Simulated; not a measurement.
Nudged elastic band run: C₄H₁₂FGa

Input file:

```yaml
crystal:
  periodic: [false, false, false]
  atoms:
    - { symbol: Ga, position_ang: [-0.002329, 0.279984, -0.201786] }
    - { symbol: H, position_ang: [-0.103569, 0.619992, 1.418258] }
    - { symbol: C, position_ang: [1.824887, 0.455309, -0.967358] }
    - { symbol: H, position_ang: [1.943367, -0.348896, -1.726717] }
    - { symbol: H, position_ang: [1.852559, 1.407925, -1.543052] }
    - { symbol: C, position_ang: [2.949026, 0.406334, 0.074587] }
    - { symbol: H, position_ang: [3.956782, 0.485608, -0.387259] }
    - { symbol: H, position_ang: [2.860763, 1.23212, 0.811163] }
    - { symbol: H, position_ang: [2.927354, -0.541308, 0.651843] }
    - { symbol: C, position_ang: [-1.754813, 0.05298, -1.114344] }
    - { symbol: H, position_ang: [-2.310923, -0.717694, -0.536961] }
    - { symbol: H, position_ang: [-2.315821, 0.999999, -0.946365] }
    - { symbol: C, position_ang: [-1.705337, -0.300363, -2.606022] }
    - { symbol: H, position_ang: [-2.720851, -0.401365, -3.046871] }
    - { symbol: H, position_ang: [-1.172993, 0.471875, -3.2] }
    - { symbol: H, position_ang: [-1.179948, -1.261486, -2.786609] }
    - { symbol: F, position_ang: [0.270959, -1.677416, 1.114393] }
    - { symbol: H, position_ang: [0.130788, -0.848695, 1.612603] }
basis:
  gaussian: { orbitals: def2-SVP }
hamiltonian:
  xc: pbe
neb:
  order_check: false
  images: 9
  f_tol: 0.03
  max_iterations: 60
  final_atoms:
    - { symbol: Ga, position_ang: [0.13420031, -0.45386077, -0.59475139] }
    - { symbol: H, position_ang: [-0.08674101, 1.14631478, 3.28100961] }
    - { symbol: C, position_ang: [1.95905455, 0.05403235, -1.18530731] }
    - { symbol: H, position_ang: [2.30195179, -0.77262912, -1.84842615] }
    - { symbol: H, position_ang: [1.86779082, 0.94057515, -1.8502092] }
    - { symbol: C, position_ang: [2.95590684, 0.29627397, -0.0459949] }
    - { symbol: H, position_ang: [3.96997695, 0.53312324, -0.43290664] }
    - { symbol: H, position_ang: [2.64557085, 1.14287471, 0.59992695] }
    - { symbol: H, position_ang: [3.04837269, -0.58825116, 0.61541503] }
    - { symbol: C, position_ang: [-1.67214673, -0.54797041, -1.40447952] }
    - { symbol: H, position_ang: [-1.94799778, -1.62580864, -1.39234621] }
    - { symbol: H, position_ang: [-2.35479793, -0.06594948, -0.67133002] }
    - { symbol: C, position_ang: [-1.83101169, 0.05382164, -2.80546321] }
    - { symbol: H, position_ang: [-2.87055851, -0.04939981, -3.18306507] }
    - { symbol: H, position_ang: [-1.58974391, 1.13683601, -2.82407239] }
    - { symbol: H, position_ang: [-1.1692186, -0.4356996, -3.54968049] }
    - { symbol: F, position_ang: [0.11935446, -1.00392211, 1.1217245] }
    - { symbol: H, position_ang: [-0.03006211, 0.55454225, 2.7894594] }
  initial_path:
    images:
      - { positions_ang: [[-0.002329, 0.279984, -0.201786], [-0.103569, 0.619992, 1.418258], [1.824887, 0.455309, -0.967358], [1.943367, -0.348896, -1.726717], [1.852559, 1.407925, -1.543052], [2.949026, 0.406334, 0.074587], [3.956782, 0.485608, -0.387259], [2.860763, 1.23212, 0.811163], [2.927354, -0.541308, 0.651843], [-1.754813, 0.05298, -1.114344], [-2.310923, -0.717694, -0.536961], [-2.315821, 0.999999, -0.946365], [-1.705337, -0.300363, -2.606022], [-2.720851, -0.401365, -3.046871], [-1.172993, 0.471875, -3.2], [-1.179948, -1.261486, -2.786609], [0.270959, -1.677416, 1.114393], [0.130788, -0.848695, 1.612603]] }
      - { positions_ang: [[-0.0032224, 0.22748291, -0.16194832], [-0.08766388, 0.50728966, 1.51799214], [1.80324416, 0.36103188, -0.96922127], [1.96257006, -0.49273086, -1.60590197], [1.80065506, 1.22094378, -1.62751441], [2.91302661, 0.47083719, 0.02533872], [3.9029022, 0.41042437, -0.32974916], [2.89044464, 1.32347073, 0.51404588], [2.81789918, -0.24647601, 0.69100623], [-1.74634608, 0.04454662, -1.09308169], [-2.30515114, -0.75623895, -0.58260396], [-2.31510052, 0.9802482, -0.90229962], [-1.64873507, -0.2307102, -2.58474708], [-2.64393613, -0.36827512, -3.04990297], [-1.16085425, 0.59208989, -3.11829132], [-1.06519932, -1.14245021, -2.7765405], [0.2279507, -1.71513636, 1.02491263], [0.1074172, -0.87144452, 1.64800966]] }
      - { positions_ang: [[-0.0041158, 0.17498181, -0.12211065], [-0.07175877, 0.39458732, 1.61772629], [1.78160132, 0.26675476, -0.97108453], [1.98177312, -0.63656571, -1.48508694], [1.74875111, 1.03396256, -1.71197682], [2.87702722, 0.53534037, -0.02390956], [3.84902241, 0.33524074, -0.27223932], [2.92012629, 1.41482147, 0.21692877], [2.70844435, 0.04835598, 0.73016946], [-1.73787916, 0.03611324, -1.07181938], [-2.29937928, -0.79478389, -0.62824691], [-2.31438005, 0.96049739, -0.85823424], [-1.59213314, -0.16105741, -2.56347215], [-2.56702127, -0.33518523, -3.05293495], [-1.1487155, 0.71230478, -3.03658264], [-0.95045064, -1.02341442, -2.766472], [0.1849424, -1.75285671, 0.93543227], [0.08404639, -0.89419405, 1.68341631]] }
      - { positions_ang: [[-0.0050092, 0.12248072, -0.08227297], [-0.05585365, 0.28188498, 1.71746043], [1.75995848, 0.17247764, -0.9729478], [2.00097618, -0.78040057, -1.36427191], [1.69684717, 0.84698135, -1.79643923], [2.84102782, 0.59984356, -0.07315784], [3.79514261, 0.26005711, -0.21472947], [2.94980793, 1.5061722, -0.08018835], [2.59898953, 0.34318798, 0.76933269], [-1.72941224, 0.02767987, -1.05055707], [-2.29360743, -0.83332884, -0.67388987], [-2.31365957, 0.94074659, -0.81416885], [-1.53553122, -0.09140461, -2.54219723], [-2.4901064, -0.30209535, -3.05596692], [-1.13657675, 0.83251967, -2.95487397], [-0.83570195, -0.90437863, -2.75640349], [0.14193411, -1.79057707, 0.8459519], [0.06067559, -0.91694357, 1.71882297]] }
      - { positions_ang: [[-0.0059026, 0.06997963, -0.0424353], [-0.03994853, 0.16918264, 1.81719458], [1.73831564, 0.07820052, -0.97481107], [2.02017924, -0.92423543, -1.24345688], [1.64494323, 0.66000013, -1.88090164], [2.80502843, 0.66434675, -0.12240612], [3.74126281, 0.18487348, -0.15721963], [2.97948957, 1.59752294, -0.37730547], [2.4895347, 0.63801997, 0.80849591], [-1.72094532, 0.01924649, -1.02929477], [-2.28783557, -0.87187379, -0.71953282], [-2.3129391, 0.92099578, -0.77010347], [-1.47892929, -0.02175182, -2.5209223], [-2.41319154, -0.26900547, -3.05899889], [-1.124438, 0.95273456, -2.87316529], [-0.72095327, -0.78534284, -2.74633499], [0.09892581, -1.82829743, 0.75647153], [0.03730478, -0.9396931, 1.75422962]] }
      - { positions_ang: [[-0.006796, 0.01747854, -0.00259762], [-0.02404342, 0.0564803, 1.91692872], [1.7166728, -0.0160766, -0.97667434], [2.03938231, -1.06807028, -1.12264185], [1.59303929, 0.47301891, -1.96536404], [2.76902904, 0.72884993, -0.1716544], [3.68738301, 0.10968984, -0.09970979], [3.00917122, 1.68887367, -0.67442259], [2.38007988, 0.93285196, 0.84765914], [-1.7124784, 0.01081311, -1.00803246], [-2.28206371, -0.91041873, -0.76517578], [-2.31221862, 0.90124498, -0.72603809], [-1.42232736, 0.04790098, -2.49964738], [-2.33627667, -0.23591559, -3.06203086], [-1.11229925, 1.07294945, -2.79145661], [-0.60620459, -0.66630706, -2.73626649], [0.05591751, -1.86601779, 0.66699116], [0.01393398, -0.96244262, 1.78963628]] }
      - { positions_ang: [[0.02140326, -0.07678932, -0.12102838], [-0.03658294, 0.27444719, 2.1897449], [1.76514915, -0.00205481, -1.01840093], [2.0918962, -1.00898205, -1.26779871], [1.64798959, 0.56653016, -1.94233307], [2.8064046, 0.64233474, -0.1465225], [3.7439018, 0.19437652, -0.16634916], [2.93645114, 1.57967388, -0.41955268], [2.51373844, 0.62863134, 0.80121032], [-1.70441207, -0.10094359, -1.08732187], [-2.21525052, -1.05349672, -0.89060987], [-2.32073448, 0.70780609, -0.71509648], [-1.50406423, 0.04908511, -2.56081054], [-2.44313304, -0.19861243, -3.08623771], [-1.20778818, 1.08572676, -2.79797977], [-0.71880739, -0.62018557, -2.89894929], [0.0686049, -1.69359865, 0.75793783], [0.00513476, -0.65904565, 1.9896009]] }
      - { positions_ang: [[0.04960252, -0.17105719, -0.23945913], [-0.04912245, 0.49241409, 2.46256108], [1.8136255, 0.01196698, -1.06012752], [2.1444101, -0.94989382, -1.41295557], [1.7029399, 0.66004141, -1.9193021], [2.84378016, 0.55581955, -0.1213906], [3.80042059, 0.2790632, -0.23298853], [2.86373107, 1.47047409, -0.16468277], [2.647397, 0.32441071, 0.7547615], [-1.69634574, -0.2127003, -1.16661128], [-2.14843734, -1.1965747, -1.01604395], [-2.32925035, 0.5143672, -0.70415486], [-1.58580109, 0.05026924, -2.62197371], [-2.5499894, -0.16130928, -3.11044455], [-1.30327711, 1.09850407, -2.80450292], [-0.83141019, -0.57406407, -3.06163209], [0.08129229, -1.52117951, 0.8488845], [-0.00366446, -0.35564868, 2.18956553]] }
      - { positions_ang: [[0.07780179, -0.26532505, -0.35788988], [-0.06166197, 0.71038099, 2.73537726], [1.86210185, 0.02598877, -1.10185412], [2.19692399, -0.89080559, -1.55811243], [1.75789021, 0.75355266, -1.89627114], [2.88115572, 0.46930436, -0.0962587], [3.85693937, 0.36374988, -0.2996279], [2.791011, 1.3612743, 0.09018713], [2.78105557, 0.02019009, 0.70831267], [-1.6882794, -0.324457, -1.2459007], [-2.08162415, -1.33965268, -1.14147804], [-2.33776621, 0.3209283, -0.69321325], [-1.66753796, 0.05145338, -2.68313687], [-2.65684577, -0.12400612, -3.13465139], [-1.39876604, 1.11128138, -2.81102608], [-0.944013, -0.52794258, -3.22431489], [0.09397968, -1.34876038, 0.93983117], [-0.01246367, -0.0522517, 2.38953015]] }
      - { positions_ang: [[0.10600105, -0.35959291, -0.47632064], [-0.07420149, 0.92834788, 3.00819343], [1.9105782, 0.04001056, -1.14358071], [2.24943789, -0.83171736, -1.70326929], [1.81284051, 0.84706391, -1.87324017], [2.91853128, 0.38278917, -0.0711268], [3.91345816, 0.44843656, -0.36626727], [2.71829092, 1.25207451, 0.34505704], [2.91471413, -0.28403053, 0.66186385], [-1.68021307, -0.43621371, -1.32519011], [-2.01481096, -1.48273066, -1.26691212], [-2.34628207, 0.12748941, -0.68227163], [-1.74927482, 0.05263751, -2.74430004], [-2.76370214, -0.08670297, -3.15885823], [-1.49425498, 1.1240587, -2.81754923], [-1.0566158, -0.48182109, -3.38699769], [0.10666707, -1.17634124, 1.03077783], [-0.02126289, 0.25114527, 2.58949478]] }
      - { positions_ang: [[0.13420031, -0.45386077, -0.59475139], [-0.08674101, 1.14631478, 3.28100961], [1.95905455, 0.05403235, -1.18530731], [2.30195179, -0.77262912, -1.84842615], [1.86779082, 0.94057515, -1.8502092], [2.95590684, 0.29627397, -0.0459949], [3.96997695, 0.53312324, -0.43290664], [2.64557085, 1.14287471, 0.59992695], [3.04837269, -0.58825116, 0.61541503], [-1.67214673, -0.54797041, -1.40447952], [-1.94799778, -1.62580864, -1.39234621], [-2.35479793, -0.06594948, -0.67133002], [-1.83101169, 0.05382164, -2.80546321], [-2.87055851, -0.04939981, -3.18306507], [-1.58974391, 1.13683601, -2.82407239], [-1.1692186, -0.4356996, -3.54968049], [0.11935446, -1.00392211, 1.1217245], [-0.03006211, 0.55454225, 2.7894594]] }
```

Command:

```bash
$ dft run input.yaml --threads 4 --pin off --max-ram 5120MiB --backend cpu --events-out ev --progress --plain --runs-dir out
```

Output, in part (warnings, iteration lines, the closing report on the highest movable image, with atoms numbered from 0):

```
NEB end point (image 0): max|allowed force component| = 2.150e-2 eV/Å (the criterion of neb.relax_end_points is 1.000e-2)
NEB end point (image 10): max|allowed force component| = 1.456e-2 eV/Å (the criterion of neb.relax_end_points is 1.000e-2)
NEB iter   1: max|band force component| = 1.116e1 eV/Å  barrier→ = 2.8548 eV  barrier← = 3.5389 eV  Δτ_max = 0.2000 Å  (332 SCF iters)
NEB iter   2: max|band force component| = 2.282e0 eV/Å  barrier→ = 0.4839 eV  barrier← = 1.1681 eV  Δτ_max = 0.2000 Å  (301 SCF iters)
NEB iter   3: max|band force component| = 9.094e-1 eV/Å  barrier→ = 0.2530 eV  barrier← = 0.9371 eV  Δτ_max = 0.2000 Å  (273 SCF iters)
NEB iter   4: max|band force component| = 1.132e0 eV/Å  barrier→ = 0.2494 eV  barrier← = 0.9336 eV  Δτ_max = 0.1007 Å  (281 SCF iters)
NEB iter   5: max|band force component| = 8.301e-1 eV/Å  barrier→ = 0.1450 eV  barrier← = 0.8291 eV  Δτ_max = 0.1006 Å  (273 SCF iters)
NEB iter   6: max|band force component| = 8.890e-1 eV/Å  barrier→ = 0.1290 eV  barrier← = 0.8131 eV  Δτ_max = 0.1000 Å  (271 SCF iters)
NEB iter   7: max|band force component| = 6.579e-1 eV/Å  barrier→ = 0.1217 eV  barrier← = 0.8058 eV  Δτ_max = 0.1004 Å  (269 SCF iters)
NEB iter   8: max|band force component| = 6.151e-1 eV/Å  barrier→ = 0.1196 eV  barrier← = 0.8038 eV  Δτ_max = 0.2000 Å  (268 SCF iters)
NEB iter   9: max|band force component| = 2.007e0 eV/Å  barrier→ = 0.5348 eV  barrier← = 1.2189 eV  Δτ_max = 0.1019 Å  (270 SCF iters)
NEB iter  10: max|band force component| = 8.597e-1 eV/Å  barrier→ = 0.1178 eV  barrier← = 0.8019 eV  Δτ_max = 0.1964 Å  (265 SCF iters)
NEB iter  11: max|band force component| = 5.399e-1 eV/Å  barrier→ = 0.1181 eV  barrier← = 0.8022 eV  Δτ_max = 0.2000 Å  (265 SCF iters)
NEB iter  12: max|band force component| = 2.884e-1 eV/Å  barrier→ = 0.1037 eV  barrier← = 0.7879 eV  CI = image 3  Δτ_max = 0.2000 Å  (267 SCF iters)
NEB iter  13: max|band force component| = 6.369e-1 eV/Å  barrier→ = 0.1165 eV  barrier← = 0.8006 eV  CI = image 3  Δτ_max = 0.1016 Å  (270 SCF iters)
NEB iter  14: max|band force component| = 1.246e0 eV/Å  barrier→ = 0.1145 eV  barrier← = 0.7987 eV  CI = image 3  Δτ_max = 0.0503 Å  (267 SCF iters)
NEB iter  15: max|band force component| = 3.835e-1 eV/Å  barrier→ = 0.1136 eV  barrier← = 0.7977 eV  CI = image 3  Δτ_max = 0.1006 Å  (270 SCF iters)
NEB iter  16: max|band force component| = 1.908e-1 eV/Å  barrier→ = 0.1128 eV  barrier← = 0.7969 eV  CI = image 3  Δτ_max = 0.0974 Å  (267 SCF iters)
NEB iter  17: max|band force component| = 6.481e-2 eV/Å  barrier→ = 0.1118 eV  barrier← = 0.7959 eV  CI = image 3  Δτ_max = 0.0965 Å  (269 SCF iters)
NEB iter  18: max|band force component| = 7.993e-2 eV/Å  barrier→ = 0.1107 eV  barrier← = 0.7948 eV  CI = image 3  Δτ_max = 0.0481 Å  (262 SCF iters)
NEB iter  19: max|band force component| = 6.885e-2 eV/Å  barrier→ = 0.1097 eV  barrier← = 0.7938 eV  CI = image 3  Δτ_max = 0.0481 Å  (262 SCF iters)
NEB iter  20: max|band force component| = 5.239e-2 eV/Å  barrier→ = 0.1088 eV  barrier← = 0.7929 eV  CI = image 3  Δτ_max = 0.0481 Å  (261 SCF iters)
NEB iter  21: max|band force component| = 5.734e-2 eV/Å  barrier→ = 0.1079 eV  barrier← = 0.7920 eV  CI = image 3  Δτ_max = 0.0240 Å  (262 SCF iters)
NEB iter  22: max|band force component| = 5.074e-2 eV/Å  barrier→ = 0.1075 eV  barrier← = 0.7916 eV  CI = image 3  Δτ_max = 0.0240 Å  (265 SCF iters)
NEB iter  23: max|band force component| = 2.526e-2 eV/Å  barrier→ = 0.1070 eV  barrier← = 0.7911 eV  CI = image 3  Δτ_max = 0.0466 Å  (265 SCF iters)
NEB iter  24: max|band force component| = 9.448e-2 eV/Å  barrier→ = 0.1062 eV  barrier← = 0.7903 eV  CI = image 3  Δτ_max = 0.0481 Å  (30 SCF iters)
NEB iter  25: max|band force component| = 4.745e-2 eV/Å  barrier→ = 0.1055 eV  barrier← = 0.7896 eV  CI = image 3  Δτ_max = 0.0481 Å  (260 SCF iters)
NEB iter  26: max|band force component| = 5.930e-2 eV/Å  barrier→ = 0.1047 eV  barrier← = 0.7889 eV  CI = image 3  Δτ_max = 0.0240 Å  (267 SCF iters)
NEB iter  27: max|band force component| = 3.732e-2 eV/Å  barrier→ = 0.1044 eV  barrier← = 0.7885 eV  CI = image 3  Δτ_max = 0.0240 Å  (259 SCF iters)
NEB iter  28: max|band force component| = 5.121e-2 eV/Å  barrier→ = 0.1040 eV  barrier← = 0.7881 eV  CI = image 3  Δτ_max = 0.0240 Å  (272 SCF iters)
NEB iter  29: max|band force component| = 8.703e-2 eV/Å  barrier→ = 0.1036 eV  barrier← = 0.7878 eV  CI = image 3  Δτ_max = 0.0120 Å  (270 SCF iters)
NEB iter  30: max|band force component| = 6.586e-2 eV/Å  barrier→ = 0.1035 eV  barrier← = 0.7876 eV  CI = image 3  Δτ_max = 0.0240 Å  (274 SCF iters)
NEB iter  31: max|band force component| = 6.694e-2 eV/Å  barrier→ = 0.1032 eV  barrier← = 0.7873 eV  CI = image 3  Δτ_max = 0.0481 Å  (273 SCF iters)
NEB iter  32: max|band force component| = 5.152e-2 eV/Å  barrier→ = 0.1028 eV  barrier← = 0.7870 eV  CI = image 3  Δτ_max = 0.0482 Å  (267 SCF iters)
NEB iter  33: max|band force component| = 3.737e-2 eV/Å  barrier→ = 0.1026 eV  barrier← = 0.7868 eV  CI = image 3  Δτ_max = 0.0482 Å  (269 SCF iters)
NEB iter  34: max|band force component| = 4.332e-2 eV/Å  barrier→ = 0.1025 eV  barrier← = 0.7866 eV  CI = image 3  Δτ_max = 0.0240 Å  (265 SCF iters)
NEB iter  35: max|band force component| = 4.177e-2 eV/Å  barrier→ = 0.1023 eV  barrier← = 0.7865 eV  CI = image 3  Δτ_max = 0.0240 Å  (265 SCF iters)
NEB iter  36: max|band force component| = 4.031e-2 eV/Å  barrier→ = 0.1022 eV  barrier← = 0.7864 eV  CI = image 3  Δτ_max = 0.0240 Å  (266 SCF iters)
NEB iter  37: max|band force component| = 3.108e-2 eV/Å  barrier→ = 0.1022 eV  barrier← = 0.7863 eV  CI = image 3  Δτ_max = 0.0240 Å  (267 SCF iters)
NEB iter  38: max|band force component| = 2.080e-2 eV/Å  barrier→ = 0.1021 eV  barrier← = 0.7862 eV  CI = image 3  Δτ_max = 0.0000 Å  (548 SCF iters)
Total energy: -59409.69474143 eV, -2183.2660124103 hartree
Atom 0 at     0.072134     0.089274    -0.338532 Å, force    -0.000254    -0.001355    -0.000069 eV/Å
Atom 1 at    -0.066068     0.593764     1.381051 Å, force    -0.000547     0.001148    -0.000601 eV/Å
Atom 2 at     1.932975     0.384977    -0.953384 Å, force    -0.001244    -0.002072     0.001347 eV/Å
Atom 3 at     2.148993    -0.418151    -1.692486 Å, force     0.000849     0.001827    -0.000480 eV/Å
Atom 4 at     1.958739     1.336034    -1.528787 Å, force     0.000125     0.001536     0.001228 eV/Å
Atom 5 at     2.968487     0.385863     0.176769 Å, force     0.001403    -0.001526    -0.001648 eV/Å
Atom 6 at     4.003174     0.514922    -0.206826 Å, force    -0.000139     0.000080     0.000183 eV/Å
Atom 7 at     2.782986     1.205857     0.901262 Å, force    -0.000672    -0.000693     0.000256 eV/Å
Atom 8 at     2.944764    -0.562356     0.751748 Å, force    -0.000684    -0.000226    -0.000913 eV/Å
Atom 9 at    -1.737937     0.064717    -1.146698 Å, force    -0.000120    -0.000846    -0.000375 eV/Å
Atom 10 at    -2.355135    -0.598958    -0.504479 Å, force     0.000048     0.000024    -0.000027 eV/Å
Atom 11 at    -2.153824     1.087325    -1.008507 Å, force     0.000106     0.000016     0.000009 eV/Å
Atom 12 at    -1.808833    -0.360719    -2.619178 Å, force     0.000247    -0.000031     0.000014 eV/Å
Atom 13 at    -2.850632    -0.341710    -3.005214 Å, force    -0.000039     0.000011     0.000171 eV/Å
Atom 14 at    -1.210862     0.304612    -3.276559 Å, force    -0.000016     0.000060     0.000068 eV/Å
Atom 15 at    -1.429218    -1.392260    -2.772907 Å, force     0.000056     0.000083     0.000009 eV/Å
Atom 16 at     0.196840    -1.517590     0.994145 Å, force     0.000762     0.003288     0.002322 eV/Å
Atom 17 at     0.053319    -0.460696     1.468084 Å, force     0.000119    -0.001323    -0.001495 eV/Å
Dipole moment:    -0.027702     0.241867    -0.255233 e Å
```

The run converged. The band force fell under the threshold earlier too, but the program's further tests of the path sent the band on. A vibrational analysis at the climbing image gives one clearly imaginary mode, 578i cm⁻¹: a first-order saddle point. The orbitals stay closed-shell, which can raise the energy where a bond breaks towards radicals; this wasn't checked here.

Final band (atoms are numbered from 1 in the order of the input):

| image | path coordinate (Å) | energy (eV) | Ga1–H2 (Å) | F17–H18 (Å) | H2–H18 (Å) |
| --- | --- | --- | --- | --- | --- |
| 0 | 0.00 | 0.000 | 1.66 | 0.98 | 1.50 |
| 1 | 0.30 | 0.003 | 1.66 | 0.98 | 1.48 |
| 2 | 0.60 | 0.022 | 1.69 | 1.01 | 1.35 |
| 3 | 0.90 | 0.102 | 1.80 | 1.17 | 1.06 |
| 4 | 1.68 | -0.552 | 2.32 | 1.95 | 0.78 |
| 5 | 2.45 | -0.659 | 2.83 | 2.37 | 0.77 |
| 6 | 3.23 | -0.663 | 3.03 | 2.35 | 0.77 |
| 7 | 4.00 | -0.671 | 3.31 | 2.32 | 0.77 |
| 8 | 4.78 | -0.678 | 3.68 | 2.29 | 0.77 |
| 9 | 5.55 | -0.683 | 4.09 | 2.28 | 0.77 |
| 10 | 6.32 | -0.684 | 4.20 | 2.29 | 0.77 |

The run took 13 min on 4 threads of Intel(R) Xeon(R) Platinum 8259CL CPU @ 2.50GHz (Skylake/Cascade Lake), with other jobs on the host, peak memory 0.29 GiB.
